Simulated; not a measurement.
The same ligand exchange along the group F, Cl, Br.

Isolated molecules relaxed with PBE0-D4/def2-TZVP; ΔE leaves out vibrations. CBS: MP2 limit from def2 TZ/QZ plus the TZ coupled-cluster correction, frozen cores. This one scheme is used for every species. DFT in def2-TZVPP. For Br outer-core shells are correlated without core-valence functions, which leaves a few kJ/mol of doubt a bond. Scalar relativity is left out up to krypton. One conformer a species, not always the lowest.

```json
{"reaction": "`CO[SiH](N)F` + CH₃OH → `CO[SiH](F)OC` + NH₃", "PBE-D4 (kJ/mol)": "-44", "CCSD(T)/CBS(def2) (kJ/mol)": "-49"}
{"reaction": "`CO[SiH](N)Cl` + CH₃OH → `CO[SiH](Cl)OC` + NH₃", "PBE-D4 (kJ/mol)": "-41", "CCSD(T)/CBS(def2) (kJ/mol)": "-46"}
{"reaction": "`CO[SiH](N)Br` + CH₃OH → `CO[SiH](Br)OC` + NH₃", "PBE-D4 (kJ/mol)": "-41", "CCSD(T)/CBS(def2) (kJ/mol)": "-46"}
```

Largest T1 diagnostic: 0.011, for `CO[SiH](F)OC`.

Wall times of runs on species here: PBE0-D4/def2-TZVP vibrational analysis (4 runs), 7.5 s to 2.7 min each. They ran on 2 to 4 threads of AMD EPYC 7R13 or Arm Neoverse V1 (where recorded). Some shared hosts; development build.
